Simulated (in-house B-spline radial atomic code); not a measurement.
Configurations of Fm IV (Fm3+), with energies counted from [Rn] (5f5/2)6 (5f7/2)5. Level of theory: Dirac-Hartree-Fock, average of each configuration as written, Fermi nucleus of rms radius 5.88517 fm; calculated with an all-electron radial atomic-structure program (B-spline basis). Energies include first-order Breit, QED and recoil terms.

Occupations are held fixed; configurations that lie above the ionisation limit could autoionise.

```
                                                 configuration  E - E(ref) (eV)  highest orbital  its <r> (bohr)
                                        [Rn] (5f5/2)4 (5f7/2)7           4.2161            5f7/2           1.062
    [Xe] 4f14 5d10 (5f5/2)5 (5f7/2)6 6s2 (6p1/2)2 (6p3/2)3 7s1           28.415            7s1/2           2.974
                               [Rn] (5f5/2)4 (5f7/2)6 (8d5/2)1           34.312            8d5/2           8.534
         [Xe] 4f14 (5d3/2)4 (5d5/2)5 (5f5/2)4 (5f7/2)8 6s2 6p6           142.02            5f7/2           1.055
[Xe] 4f14 (5d3/2)4 (5d5/2)5 (5f5/2)5 (5f7/2)6 6s2 6p6 (7d3/2)1           163.98            7d3/2            5.01
[Xe] 4f14 (5d3/2)4 (5d5/2)5 (5f5/2)4 (5f7/2)7 6s2 6p6 (9g7/2)1            178.9            9g7/2           27.73
[Xe] 4f14 (5d3/2)4 (5d5/2)5 (5f5/2)3 (5f7/2)8 6s2 6p6 (9f7/2)1            179.5            9f7/2           17.17
```

**Question.** Order these further configurations by energy, lowest first.
A. [Xe] 4f14 (5d3/2)3 (5d5/2)6 (5f5/2)5 (5f7/2)6 6s2 6p6 (7p1/2)1
B. [Rn] (5f5/2)3 (5f7/2)8
C. [Xe] (4f5/2)5 (4f7/2)8 5d10 (5f5/2)6 (5f7/2)6 6s2 6p6
D. [Rn] (5f5/2)5 (5f7/2)6
E. [Xe] (4f5/2)6 (4f7/2)7 5d10 (5f5/2)3 (5f7/2)8 6s2 6p6 (8g7/2)1

**Answer.** D (2.4379 eV), B (5.3328 eV), A (170.23 eV), C (588.77 eV), E (613.85 eV).

**Question.** How far above the reference does [Xe] 4f14 (5d3/2)4 (5d5/2)5 (5f5/2)3 (5f7/2)8 6s2 6p6 (6g7/2)1 lie?

**Answer.** 177.82 eV; its least bound orbital is 6g7/2 with <r> = 10.93 bohr.

**Question.** How far above the reference does [Rn] (5f5/2)6 (5f7/2)4 10s1 lie?

**Answer.** 31.818 eV; its least bound orbital is 10s1/2 with <r> = 12.77 bohr.

Timing: 15 timed runs behind this took 1.8 to 4.5 s of wall time each (median 2.1 s), on one thread (processor not recorded).
